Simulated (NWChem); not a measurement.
```tsv
	SMILES	formula	geometry optimised at
A	[SH][Be][I]	BeHSI	PBE0/def2-SVP
B	[OH][Al]([Cl])[Br]	AlHOBrCl	PBE-D3(BJ)/def2-SVP
C	[OH][Sb]([CH3])[OH]	CH5O2Sb	PBE-D3(BJ)/def2-SVP
D	[F][Bi]([OH])[OH]	BiH2O2F	PBE0/def2-SVP
```

### Question
Rank by dipole moment, lowest first, as NWChem gives it at Hartree-Fock/def2-SVP; def2 core potentials past Kr. Flexible species stand in one conformer each, which need not be the lowest.

### Answer
A (0.99 D), C (1.73 D), B (2.01 D), D (2.53 D)
